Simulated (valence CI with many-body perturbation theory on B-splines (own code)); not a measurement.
**Bk LXXXIII: calculated level list**

Computed by configuration interaction combined with many-body perturbation theory (CI+MBPT): five valence electrons over a frozen Dirac-Fock core [Ne], radial functions for each j: 11 s, 11 p, 10 d, 8 f, 5 g, 2 h, with the one-electron correlation potential Σ1 (screened to all orders), the two-electron term Σ2, the three-electron term Σ3, Breit, model QED; selected single and double excitations, second order for the rest, scaled by the run's own slope (own B-spline code, finite nucleus).

The last digits are not significant, and no measured levels were compared; by estimate large intervals hold to a few tenths of a per cent, small ones and those within an open d or f shell to about a per cent. Among the levels kept, up to 3400 cm⁻¹ of a level comes from second order outside the variational space, and about a tenth of that is noise between levels of different J, which matters for small intervals.

Levels 136 to 175 of 175, with energies above the lowest level, (3s^2 3p1/2^2 3p3/2) J=3/2. "Leading %" is the weight of the configuration and term that name the level; weights of strongly mixed levels are sums over their largest components and can fall short. In the jj column 3d3/2^4 stands for four electrons in 3d with j = 3/2. Lifetimes count E1, E2, E3, M1 and M2 decay at the calculated energies, and are blank where another channel may lead or the interval is too uncertain; long ones can be off by a factor of two.

| No. | Configuration | Term | J | E (eV) | Leading % | Lifetime | Leading jj | Second component |
| --- | --- | --- | --- | --- | --- | --- | --- | --- |
| 136 | 3s3p³3d | ²D° | 5/2 | 3635.8 | 38 | 110 fs | 3s 3p1/2 3p3/2^2 3d5/2 (92 %) | 22 % 3s3p³3d ⁴P° |
| 137 | 3s3p³3d | ⁴D° | 7/2 | 3640.0 | 38 | 25.6 fs | 3s 3p1/2 3p3/2^2 3d5/2 (95 %) | 13 % 3s3p³3d ²F° |
| 138 | 3s3p³3d | ²F° | 7/2 | 3642.9 | 41 | 63.7 fs | 3s 3p1/2 3p3/2^2 3d5/2 (84 %) | 20 % 3s3p³3d ⁴D° |
| 139 | 3s3p³3d | ²P° | 3/2 | 3643.0 | 21 | 94.5 fs | 3s 3p1/2 3p3/2^2 3d5/2 (78 %) | 16 % 3s3p³3d ²D° |
| 140 | 3p⁴3d | ²D | 3/2 | 3644.9 | 26 | 49.3 fs | 3s 3p1/2 3p3/2 3d3/2^2 (55 %) | 12 % 3s3p²3d² ⁴F |
| 141 | 3s3p³3d | ²D° | 5/2 | 3647.2 | 30 | 61.2 fs | 3s 3p1/2 3p3/2^2 3d5/2 (85 %) | 23 % 3s3p³3d ²F° |
| 142 | 3s3p³3d | ²S° | 1/2 | 3652.1 | 21 | 71.4 fs | 3s 3p1/2 3p3/2^2 3d5/2 (67 %) | 19 % 3s3p³3d ⁴D° |
| 143 | 3s3p³3d | ²D° | 3/2 | 3662.3 | 33 | 36.4 fs | 3s 3p1/2 3p3/2^2 3d5/2 (85 %) | 12 % 3s3p³3d ²P° |
| 144 | 3s3p²3d² | ²D | 3/2 | 3663.0 | 20 | 28.7 fs | 3s 3p1/2 3p3/2 3d3/2^2 (84 %) | 13 % 3s3p²3d² ⁴P |
| 145 | 3s3p²3d² | ⁴G | 5/2 | 3664.6 | 27 | 22.4 fs | 3s 3p1/2 3p3/2 3d3/2^2 (96 %) | 20 % 3s3p²3d² ²F |
| 146 | 3s3p³3d | ²D° | 3/2 | 3669.3 | 28 | 38.4 fs | 3s 3p1/2 3p3/2^2 3d5/2 (74 %) | 13 % 3s3p³3d ²P° |
| 147 | 3s3p³3d | ²D° | 5/2 | 3669.7 | 13 | 29.7 fs | 3s 3p1/2 3p3/2^2 3d5/2 (74 %) | 13 % 3s3p³3d ⁴D° |
| 148 | 3s3p²3d² | ²G | 7/2 | 3671.9 | 27 | 23.9 fs | 3s 3p1/2 3p3/2 3d3/2^2 (96 %) | 25 % 3s3p²3d² ⁴H |
| 149 | 3s²3p3d² | ⁴G° | 9/2 | 3674.1 | 45 | 19.9 fs | 3s^2 3p3/2 3d3/2 3d5/2 (68 %) | 21 % 3s3p³3d ²G° |
| 150 | 3p⁴3d | ²D | 3/2 | 3674.5 | 20 | 23.0 fs | 3s 3p1/2 3p3/2 3d3/2^2 (54 %) | 11 % 3s3p²3d² ⁴P |
| 151 | 3s3p²3d² | ⁴G | 5/2 | 3675.9 | 18 | 23.4 fs | 3s 3p1/2 3p3/2 3d3/2^2 (97 %) | 12 % 3s3p²3d² ⁶D |
| 152 | 3s²3p3d² | ²H° | 11/2 | 3677.1 | 72 | 42.1 fs | 3s^2 3p3/2 3d3/2 3d5/2 (96 %) | 26 % 3s²3p3d² ⁴G° |
| 153 | 3s3p²3d² | ⁴D | 3/2 | 3678.3 | 25 | 19.4 fs | 3s 3p1/2 3p3/2 3d3/2^2 (93 %) | 16 % 3s3p²3d² ⁶D |
| 154 | 3s²3p3d² | ⁴F° | 7/2 | 3685.4 | 27 | 16.1 fs | 3s^2 3p3/2 3d3/2 3d5/2 (64 %) | 17 % 3s3p³3d ²F° |
| 155 | 3s3p²3d² | ⁴P | 1/2 | 3687.9 | 22 | 14.5 fs | 3s 3p1/2 3p3/2 3d3/2^2 (82 %) | 21 % 3s3p²3d² ⁶D |
| 156 | 3s3p²3d² | ²D | 5/2 | 3688.2 | 25 | 32.8 fs | 3s 3p1/2 3p3/2 3d3/2^2 (96 %) | 18 % 3s3p²3d² ⁴P |
| 157 | 3s3p²3d² | ⁴D | 7/2 | 3690.5 | 10 | 14.7 fs | 3s 3p1/2 3p3/2 3d3/2^2 (74 %) | 9 % 3s3p²3d² ²F |
| 158 | 3s²3p3d² | ²G° | 7/2 | 3690.7 | 40 | 32.4 fs | 3s^2 3p3/2 3d3/2 3d5/2 (92 %) | 19 % 3s²3p3d² ⁴D° |
| 159 | 3s²3p3d² | ⁴D° | 5/2 | 3693.0 | 41 | 22.0 fs | 3s^2 3p3/2 3d3/2 3d5/2 (77 %) | 20 % 3s²3p3d² ⁴P° |
| 160 | 3s²3p3d² | ⁴P° | 5/2 | 3694.0 | 22 | 23.0 fs | 3s^2 3p3/2 3d3/2 3d5/2 (76 %) | 18 % 3s²3p3d² ²D° |
| 161 | 3s²3p3d² | ⁴D° | 3/2 | 3698.1 | 25 | 18.8 fs | 3s^2 3p3/2 3d3/2 3d5/2 (69 %) | 22 % 3s²3p3d² ²D° |
| 162 | 3s²3p3d² | ²S° | 1/2 | 3706.7 | 22 | 15.5 fs | 3s^2 3p3/2 3d3/2 3d5/2 (60 %) | 20 % 3s3p³3d ²S° |
| 163 | 3s²3d³ | ²D | 3/2 | 3711.2 | 12 | 16.7 fs | 3s 3p1/2 3p3/2 3d3/2^2 (59 %) | 10 % 3s3p²3d² ²D |
| 164 | 3s²3p3d² | ²G° | 7/2 | 3717.3 | 33 | 20.1 fs | 3s^2 3p3/2 3d3/2 3d5/2 (79 %) | 15 % 3s²3p3d² ²F° |
| 165 | 3s3p²3d² | ²P | 1/2 | 3719.7 | 36 | 14.4 fs | 3s 3p1/2 3p3/2 3d3/2^2 (98 %) | 21 % 3s3p²3d² ⁴D |
| 166 | 3s²3p3d² | ²G° | 9/2 | 3721.4 | 63 | 24.3 fs | 3s^2 3p3/2 3d3/2 3d5/2 (86 %) | 16 % 3s²3p3d² ²H° |
| 167 | 3s²3p3d² | ⁴D° | 5/2 | 3726.1 | 30 | 17.9 fs | 3s^2 3p3/2 3d3/2 3d5/2 (71 %) | 20 % 3s²3p3d² ²D° |
| 168 | 3s²3p3d² | ²D° | 3/2 | 3729.7 | 49 | 26.0 fs | 3s^2 3p3/2 3d3/2 3d5/2 (88 %) | 10 % 3s²3p3d² ⁴P° |
| 169 | 3s²3p3d² | ⁴S° | 3/2 | 3736.7 | 24 | 15.0 fs | 3s^2 3p3/2 3d3/2 3d5/2 (64 %) | 12 % 3s²3p3d² ²P° |
| 170 | 3s3p²3d² | ²F | 5/2 | 3738.6 | 30 | 10.7 fs | 3s 3p1/2 3p3/2 3d3/2^2 (89 %) | 19 % 3s3p²3d² ⁴G |
| 171 | 3s²3p3d² | ²P° | 1/2 | 3740.0 | 70 | 30.5 fs | 3s^2 3p3/2 3d3/2 3d5/2 (93 %) | 19 % 3s²3p3d² ⁴D° |
| 172 | 3s²3p3d² | ²F° | 5/2 | 3742.0 | 65 | 22.0 fs | 3s^2 3p3/2 3d3/2 3d5/2 (82 %) | 12 % 3s²3p3d² ²D° |
| 173 | 3s3p²3d² | ²D | 3/2 | 3742.9 | 26 | 12.8 fs | 3s 3p1/2 3p3/2 3d3/2^2 (84 %) | 13 % 3s3p²3d² ⁴F |
| 174 | 3s3p²3d² | ²P | 1/2 | 3747.5 | 31 | 11.7 fs | 3s 3p1/2 3p3/2 3d3/2^2 (91 %) | 23 % 3s3p²3d² ⁴D |
| 175 | 3s²3d³ | ²D | 3/2 | 3808.0 | 28 | 8.21 fs | 3s^2 3d3/2^3 (62 %) | 23 % 3s²3d³ ⁴F |

Where two levels of one J and parity lie close, their mixing, g and order are uncertain.

Time and hardware: the calculation behind this took 3.5 min of wall time on one thread of Intel Xeon Platinum 8259CL (Skylake/Cascade Lake). The host was shared, so the time is rough.
